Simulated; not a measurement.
All-electron atom: C+ in [He] 2s2 2p(up 0.75, down 0.25) (fractional occupations, a model configuration).

Method: scalar-relativistic Kohn-Sham, LDA (Slater exchange, Perdew-Wang correlation), spin-polarised, spherical densities, point nucleus; computed with a radial shooting solver on a logarithmic mesh with Libxc functionals.

Energy parts (Ry):
| part | energy |
|---|---|
| total | -74.08152 |
| kinetic | 73.72515 |
| electron-nucleus | -168.82743 |
| Hartree | 29.84533 |
| exchange-correlation | -8.82457 |

Orbitals (lengths in bohr, moments of r in powers of bohr):
| orbital | occ. | eigenvalue (Ry) | <r^2> |
|---|---|---|---|
| 1s up | 1 | -21.01624 | 0.1008 |
| 1s down | 1 | -20.99307 | 0.1005 |
| 2s up | 1 | -1.90991 | 2.556 |
| 2s down | 1 | -1.84846 | 2.608 |
| 2p up | 0.75 | -1.28647 | 2.774 |
| 2p down | 0.25 | -1.22490 | 2.882 |

The highest occupied level is 2p down at -16.666 eV. Summed over all electrons, <r^2> = 8.166 bohr^2, which gives a Langevin (diamagnetic) susceptibility term of -6.47 x 10^-6 cm^3/mol. Spin moment in Bohr magnetons: 0.5.

The run behind this took 0.11 s on one thread (processor not recorded).
